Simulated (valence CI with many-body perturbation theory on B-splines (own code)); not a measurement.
Values are calculated unless marked as measured or tabulated.
**Ladder of approximations for No³⁷⁺**

Method: relativistic CI+MBPT: five valence electrons over a frozen Dirac-Fock core [Kr] 4d10 4f14, a basis of 9 s, 9 p, 8 d, 6 f, 3 g, 1 h functions for each j, with the one-electron correlation potential Σ1 (screened to all orders), the two-electron term Σ2, the three-electron term Σ3, Breit, model QED; selected single and double excitations, second order for the rest (own B-spline code, finite nucleus).

The last digits are not significant, and no measured levels were compared; by estimate large intervals hold to a few tenths of a per cent, small ones and those within an open d or f shell to about a per cent. The list stops below the first excitations out of the core.

Each rung adds one term. CI alone is the Dirac-Coulomb CI over the frozen core; QED comes last and gives the full result, which names the levels. Energies are above (5s^2 5p1/2^2 5p3/2) J=3/2 on the same rung, in cm⁻¹.

Levels are named by their leading jj configuration (3d3/2^4 stands for four electrons in 3d with j = 3/2), which in mixed levels can hold well under half, so a name can repeat and another be missing.

```csv
Level,CI alone,Σ1,Σ2,Σ3,Breit,QED,Full
(5s^2 5p1/2 5p3/2^2) J=3/2,1093870,+6858,+6082,+391,-12051,+282,1095440
(5s^2 5p1/2^2 5d3/2) J=3/2,1101840,+2030,+493,+101,-1769,-2471,1100220
(5s^2 5p1/2 5p3/2^2) J=5/2,1126490,+6870,+5257,+215,-12272,+272,1126830
(5s^2 5p1/2 5p3/2^2) J=1/2,1169290,+6900,+3859,+61,-12000,+277,1168380
(5s^2 5p1/2^2 5d5/2) J=5/2,1347130,+3513,-3451,+210,-4746,-2060,1340590
(5s 5p1/2^2 5p3/2^2) J=5/2,1815550,+6705,+6471,+489,-4968,-8916,1815330
(5s 5p1/2^2 5p3/2^2) J=1/2,1909350,+6826,+2007,+188,-4900,-8854,1904620
(5s 5p1/2^2 5p3/2^2) J=3/2,1920740,+6877,-1658,+208,-5236,-8694,1912240
```

The middle columns are the shifts that each term adds.

Task: How does the ionisation energy move along the ladder, and which term matters most?

Result: CI alone 1337.3, + Σ1 1339.7, + Σ2 1340.7, + Σ3 1340.4, + Breit 1339.3, + QED 1339.1 eV. The largest step is Σ1, 2.3 eV. NIST lists 1350 ± 70 eV (theoretical).

Cost: the calculation behind this took 1.8 min on one thread of Intel Xeon 6975P-C (Granite Rapids). The host was shared with other jobs.
